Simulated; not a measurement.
An input meant for GaMe2I (C2H6GaI) (charge 0, singlet).

```yaml
crystal:
  periodic: [true, true, true]
  atoms:
    - {symbol: Ga, position_ang: [-0.269809, -0.458402, -0.000657]}
    - {symbol: C, position_ang: [1.679727, -0.625200, -0.001277]}
    - {symbol: H, position_ang: [2.087272, -0.214914, 0.937576]}
    - {symbol: H, position_ang: [2.111040, -0.040248, -0.830150]}
    - {symbol: H, position_ang: [1.996175, -1.673083, -0.096751]}
    - {symbol: C, position_ang: [-1.360963, 1.165733, 0.006061]}
    - {symbol: H, position_ang: [-1.226930, 1.702381, -0.947950]}
    - {symbol: H, position_ang: [-1.036043, 1.842845, 0.812897]}
    - {symbol: H, position_ang: [-2.427788, 0.935821, 0.134244]}
    - {symbol: I, position_ang: [-1.552681, -2.634934, -0.013995]}
basis:
  gaussian: {orbitals: def2-SVP}
magnetization: {spin_polarized: true, initial_magnetization: 0}
hamiltonian: {xc: {name: B97M-V}, pseudopotentials: {relativity: none}}
scf: {omitted_lower_state_checks: [starts]}
```

```sh
$ dft run in.yaml --threads 4 --pin off --events-out ev --progress --plain --max-ram 3916MiB
```

It prints (some lines left out):

```
Error: YAML parse error: error: line 2 column 3: crystal: missing field `lattice` (a structure is typed as `lattice` and `atoms`, a molecule's as `atoms` in Å alone, or read from a run's directory, `checkpoint`)
 --> <input>:2:3
1 | crystal:
2 |   periodic: [true, true, true]
3 |   atoms:
4 |     - {symbol: Ga, position_ang: [-0.269809, -0.458402, -0.000657]}
```

(1) Something in this input is off. What?

## Answers

(1) The species is marked periodic without a cell. The input was rejected before any iteration.

Timing: the run behind this (10 atoms in its input) lasted 0.05 s of wall time on 4 threads of Arm Neoverse V1. The host was shared, so the time is rough. The program was a development build.
